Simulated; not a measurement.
All-electron atom: H I in 1s1. Method: scalar-relativistic Kohn-Sham, PBE, spin-polarised, spherical densities, finite nucleus; open shells are filled with parallel spins first; Gaussian nuclear charge, rms radius 0.8783 fm; computed with a radial shooting solver on a logarithmic mesh with Libxc functionals.

Radial electron density D(r) = 4 pi r^2 rho(r):

| r (bohr) | D(r) (e/bohr) |
|---|---|
| 0.1074 | 0.03825 |
| 0.125 | 0.04998 |
| 0.1467 | 0.06582 |
| 0.1708 | 0.08488 |
| 0.1989 | 0.1086 |
| 0.2315 | 0.1375 |
| 0.2695 | 0.1723 |
| 0.3138 | 0.2131 |
| 0.3653 | 0.2596 |
| 0.4252 | 0.3107 |
| 0.495 | 0.3645 |
| 0.5763 | 0.4177 |
| 0.6709 | 0.4659 |
| 0.781 | 0.5036 |
| 0.9166 | 0.5256 |
| 1.067 | 0.5245 |
| 1.242 | 0.4988 |
| 1.446 | 0.4489 |
| 1.684 | 0.3792 |
| 1.96 | 0.2982 |
| 2.282 | 0.2163 |
| 2.656 | 0.1435 |
| 3.092 | 0.08602 |
| 3.6 | 0.04596 |
| 4.191 | 0.02143 |
| 4.879 | 0.008502 |
| 5.68 | 0.002787 |

D(r) has 1 maximum, at r = 0.985 bohr.

Cost: the run behind this needed 0.08 s of wall time on one thread of Arm Neoverse N1. The host was shared, so the time is rough.
